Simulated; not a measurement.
A nudged elastic band was laid between two geometries of BrH + H4OSi (8 atoms, charge 0, multiplicity 1).

The calculation used an electronic-structure code, RKS PBE-D4/def2-SVP.

```
movable images  : 5
climbing image  : yes
spring          : 5.0 eV/Å²
optimiser       : quadratic models (default)
start path      : through a guess of the saddle point
force threshold : 0.05 eV/Å
iteration limit : 60
end points      : relaxed
```

First end point:

```xyz
8
Properties=species:S:1:pos:R:3
Si 0.389 0.883 -0.389
H 0.444 -0.350 -1.280
H 1.517 1.793 -0.766
H -0.931 1.556 -0.666
O 0.613 0.487 1.225
H -0.631 -1.897 -0.424
Br -1.389 -2.282 0.745
H -0.011 -0.190 1.555
```

Last end point:

```xyz
8
Properties=species:S:1:pos:R:3
Si 0.169 0.317 0.470
H -0.185 -0.856 -2.840
H 1.428 0.244 -0.327
H -0.971 0.924 -0.295
O 0.553 1.185 1.844
H -0.340 -1.360 -2.278
Br -0.479 -1.786 0.952
H -0.175 1.333 2.473
```

Task: What changes between the two ends?

Result: Bonds broken: Si1–H2, H6–Br7. Bonds formed: Si1–Br7, H2–H6. BrH + H4OSi becomes BrH3OSi + H2.

Task: Give the energies along the band, and the barrier.

Result: It converged. The highest image is number 2 of 0 to 6, 1.02 eV above the first end and 1.71 eV above the last; the last end lies 0.69 eV below the first. A vibrational analysis at the climbing image gives one clearly imaginary mode, 651i cm⁻¹: a first-order saddle point. The orbitals stay closed-shell, which can raise the energy where a bond breaks towards radicals; this wasn't checked here.

| image | path coordinate (Å) | energy (eV) | Si1–H2 (Å) | H6–Br7 (Å) | Si1–Br7 (Å) |
| --- | --- | --- | --- | --- | --- |
| 0 | 0.00 | 0.00 | 1.52 | 1.44 | 3.80 |
| 1 | 0.90 | 0.14 | 1.54 | 1.49 | 3.29 |
| 2 | 1.80 | 1.02 | 1.79 | 1.97 | 2.73 |
| 3 | 2.95 | 0.03 | 2.52 | 2.39 | 2.33 |
| 4 | 4.11 | -0.61 | 3.33 | 2.79 | 2.26 |
| 5 | 5.27 | -0.68 | 3.84 | 3.14 | 2.25 |
| 6 | 6.43 | -0.69 | 3.53 | 3.26 | 2.25 |

Task: What is the geometry of the highest image?

Result: 
```xyz
8
Properties=species:S:1:pos:R:3:forces:R:3
Si 0.120 0.556 -0.186 0.00 0.00 0.00
H 0.471 -0.751 -1.352 0.00 0.00 0.00
H 1.273 1.199 -0.905 0.00 0.00 0.00
H -1.163 1.129 -0.685 0.00 0.00 0.00
O 0.680 0.589 1.374 0.00 0.00 0.00
H -0.104 -1.186 -0.822 0.00 0.00 0.00
Br -1.381 -1.574 0.625 0.00 0.00 0.00
H 0.106 0.038 1.951 0.00 0.00 0.00
```

Task: What are the harmonic wavenumbers there?

Result: 651i, 199, 224, 308, 534, 602, 656, 785, 874, 881, 925, 977, 989, 1332, 2167, 2222, 2542, 3619 cm⁻¹.

The band took 24 iterations and of the order of 5 core-minutes.

The run took 2.5 min on 2 threads of Arm Neoverse V2 (shared host), peak memory 0.13 GiB.
